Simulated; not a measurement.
Values are calculated unless marked as measured or tabulated.
Sg9+, configuration [Rn] 5f11. Code: a radial shooting solver on a logarithmic mesh with Libxc functionals. Model: scalar-relativistic Kohn-Sham, PBE, spin-unpolarised, spherical densities, point nucleus.

Radial electron density D(r) = 4 pi r^2 rho(r):

r (bohr),D(r) (e/bohr)
0.0006317,30.49
0.0008358,41.53
0.001115,56.18
0.001487,74.45
0.001967,95.34
0.002624,118.6
0.0035,140.7
0.00463,156.7
0.006176,162.6
0.008237,156.0
0.01099,142.8
0.01454,138.7
0.01939,159.0
0.02586,198.0
0.03421,218.3
0.04563,195.4
0.06086,172.4
0.08053,199.3
0.1074,210.7
0.1433,156.8
0.1895,149.0
0.2528,160.3
0.3372,96.29
0.4461,62.54
0.595,60.15
0.7936,39.22
1.05,21.89
1.401,9.114
1.868,1.784
2.472,0.1284
3.297,0.001987

D(r) has 5 maxima, at r = 0.00613, 0.0339, 0.0976, 0.233, 0.519 bohr, and minima at 0.0135, 0.0604, 0.168, 0.461 bohr, inside which lie 1.79, 10.62, 30.25, 63.32 electrons.

Time and hardware: the run behind this needed 0.18 s (wall time) on one thread (processor not recorded).
